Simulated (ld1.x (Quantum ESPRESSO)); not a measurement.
Logarithmic derivatives: Mo, TM

```
Element                 : molybdenum
Generator               : ld1.x (Quantum ESPRESSO) 7.5
Type                    : norm-conserving Troullier–Martins (Kleinman–Bylander form)
Functional              : PBE
Relativity              : scalar-relativistic
Frozen core             : [Ar] 3d10
Valence charge          : 14
Reference configuration : 4s2 4p6 4d5 5s1 5p0
Partial waves           : 4p (bound): rc 1.50 bohr; 4d (bound): rc 2.10 bohr; 4s (bound): rc 1.45 bohr
Local potential         : the s channel
Core correction         : none
```

Occupied shells without a wave of their own: 5s. They enter only through the test configuration that unscreens the potential.

The phase is arctan(r·u′/u) with u = r·R(r), unwrapped; energies in Ry, scanned from -7 to 5 Ry. A pole is an energy at which the radial function vanishes at the test radius. The pseudo phase is shifted by a multiple of π to meet the all-electron one at the reference energy, and phase errors are pseudo minus all-electron; the curves can meet again beyond the range given. Levels narrower than the energy grid can be missing from the lists of poles.

Task: For each channel, where are the poles, and over which energies does the pseudopotential scatter like the atom?

Result:

```csv
channel,radius (bohr),reference energy (Ry),"poles, all-electron","poles, pseudo",unbroken range about the reference energy with phases within 0.05 rad,phase error 1 Ry above the reference energy (rad)
s,2.30,-4.73,"-4.60, 4.75","-4.60, 3.85",below -0.5,-0.001
p,2.30,-2.83,-2.56,-2.56,below 0.6,-0.002
d,2.30,-0.28,0.65,0.64,below 2.8,-0.003
```

Phases in the p channel:

```
E (Ry)  all-electron  pseudo
 -7.00         1.389   1.389
 -6.48         1.379   1.379
 -5.96         1.367   1.367
 -5.44         1.351   1.351
 -4.92         1.331   1.330
 -4.40         1.299   1.298
 -3.88         1.239   1.238
 -3.36         1.033   1.031
 -2.84        -1.253  -1.253
 -2.32        -1.659  -1.660
 -1.80        -1.750  -1.752
 -1.28        -1.807  -1.811
 -0.76        -1.864  -1.871
 -0.24        -1.935  -1.949
  0.28        -2.038  -2.069
  0.80        -2.219  -2.296
  1.32        -2.591  -2.816
  1.84        -3.317  -3.671
  2.36        -3.973  -4.188
  2.88        -4.287  -4.414
  3.40        -4.443  -4.532
  3.92        -4.534  -4.605
  4.44        -4.594  -4.658
  4.96        -4.638  -4.699
```

The calculation behind this took 1.7 s of wall time on one thread (processor not recorded).
